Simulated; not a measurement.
A set of 12 reactions (hydrogenolysis), with CCSD(T)/CBS values in kJ/mol:

```
                                                        reaction     ΔE
       `N[Si@H](F)O[Si@@H](N)O` + H₂ → `N[SiH2]O[SiH](N)F` + H₂O   99.3
                         `C/C(C=S)=C/N` + H₂ → `C=C(C)C=S` + NH₃  -61.0
           `C=[CH][AlH][SiH2]Cl` + H₂ → `[AlH2][SiH2]Cl` + `C=C`   -4.3
  `C[Si@@H](Cl)S[Si@@H](F)Cl` + H₂ → `F[SiH](Cl)S[SiH2]Cl` + CH₄   -8.4
                             `O[SiH2]OP` + H₂ → `[SiH3]OP` + H₂O   90.8
`[F][GeH]1[CH2][SiH2][S]1` + H₂ → `[CH2]1[SiH2][S][GeH2]1` + H–F   47.0
                      `N[Si](N)(F)CF` + H₂ → `N[SiH](F)CF` + NH₃   55.8
  `O[SiH](Cl)O[Si](F)(F)Cl` + H₂ → `F[Si](F)(Cl)O[SiH2]Cl` + H₂O   91.0
           `F[SiH](Cl)S[SiH2]Cl` + H₂ → `F[SiH2]S[SiH2]Cl` + HCl   79.7
                `[CH3][Al]([F])[I]` + H₂ → `[CH3][AlH][I]` + H–F  168.1
                          `B[SiH](N)Cl` + H₂ → `B[SiH2]Cl` + NH₃   36.2
               `FC(F)=[CH][AlH2]` + H₂ → `F/C=[CH]/[AlH2]` + H–F  -79.5
```

Program: an electronic-structure code. Geometries: PBE0-D4/def2-TZVP. ΔE: electronic, gas phase. CCSD(T)/CBS adds triple-zeta CCSD(T) − MP2 to the extrapolated MP2 energy (def2 sets, frozen cores). This one scheme is used for every species. Double bonds are as drawn, so ΔE can hold a change between cis and trans. Functionals use def2-TZVPP. B3LYP here is the variant with VWN-RPA as its local correlation; programs differ in this. Elements past krypton have def2 core potentials. For Ge, I outer-core shells are correlated without core-valence functions, which leaves a few kJ/mol of doubt a bond. Scalar relativity is left out up to krypton. One conformer a species, not always the lowest. Close contacts that the SMILES don't draw, and that count in the energies: Cl···B 2.18 Å in `B[SiH](N)Cl`.

**Question.** Give the mean, mean absolute and largest difference (level minus CCSD(T)/CBS, kJ/mol) for: PBE-D4, ωB97X-V, ωB97M-V, PBE, r2SCAN, PBE0, B3LYP, HF/def2-TZVPP, MP2/def2-TZVPP, SCS-MP2/def2-TZVPP, CCSD/def2-TZVPP, CCSD(T)/def2-TZVPP, HF/CBS(def2), MP2/CBS(def2). (Best estimate.)

**Answer.** Computed: 
```json
{"level": "PBE-D4", "mean": "5.7", "mean absolute": "9.1", "largest": "32.4"}
{"level": "ωB97X-V", "mean": "2.3", "mean absolute": "4.4", "largest": "18.8"}
{"level": "ωB97M-V", "mean": "4.4", "mean absolute": "4.6", "largest": "16.8"}
{"level": "PBE", "mean": "1.3", "mean absolute": "10.0", "largest": "27.6"}
{"level": "r2SCAN", "mean": "9.5", "mean absolute": "9.6", "largest": "26.6"}
{"level": "PBE0", "mean": "-2.1", "mean absolute": "8.2", "largest": "18.4"}
{"level": "B3LYP", "mean": "-2.6", "mean absolute": "8.1", "largest": "-14.9"}
{"level": "HF/def2-TZVPP", "mean": "-14.4", "mean absolute": "15.4", "largest": "-54.7"}
{"level": "MP2/def2-TZVPP", "mean": "5.4", "mean absolute": "5.4", "largest": "10.3"}
{"level": "SCS-MP2/def2-TZVPP", "mean": "0.5", "mean absolute": "2.7", "largest": "5.8"}
{"level": "CCSD/def2-TZVPP", "mean": "-4.8", "mean absolute": "5.3", "largest": "-12.7"}
{"level": "CCSD(T)/def2-TZVPP", "mean": "-0.7", "mean absolute": "2.0", "largest": "5.8"}
{"level": "HF/CBS(def2)", "mean": "-14.0", "mean absolute": "15.2", "largest": "-54.8"}
{"level": "MP2/CBS(def2)", "mean": "6.1", "mean absolute": "6.5", "largest": "12.2"}
```

The largest T1 diagnostic in the set is 0.016, for `C/C(C=S)=C/N` (customary mark 0.02).

CCSD(T)/CBS is a level of theory with its own doubt, and the functionals carry their triple-zeta basis error, so these figures describe this set and don't rank the functionals.

Wall times of runs on species here (2 to 14 atoms): PBE-D4/def2-TZVPP single point (30 runs), 0.1 to 13 s each on 2 to 4 threads, plus one NVIDIA H100 GPU for 6 of the runs; PBE0-D4/def2-TZVPP single point (30 runs), 0.05 to 14 s each on 2 to 4 threads, plus one NVIDIA H100 GPU for 6 of the runs; B97M-V/def2-TZVPP single point (22 runs), 0.15 to 18 s each on 2 to 4 threads, plus one NVIDIA H100 GPU for one of the runs; wB97M-V/def2-TZVPP single point (30 runs), 0.15 to 35 s each on 2 to 4 threads, plus one NVIDIA H100 GPU for 6 of the runs; PBE0-D4/def2-TZVP relaxation (30 runs), 0.15 s to 2.9 min each on 2 to 4 threads, plus one NVIDIA H100 GPU for 7 of the runs; PBE0-D4/def2-TZVP vibrational analysis (22 runs), 0.15 s to 5.9 min each on 2 to 4 threads, plus one NVIDIA H100 GPU for one of the runs. They ran on various AMD EPYC, Arm Neoverse and Intel Xeon processors (where recorded). Some hosts and some GPUs were shared with other jobs. The program was a development build.
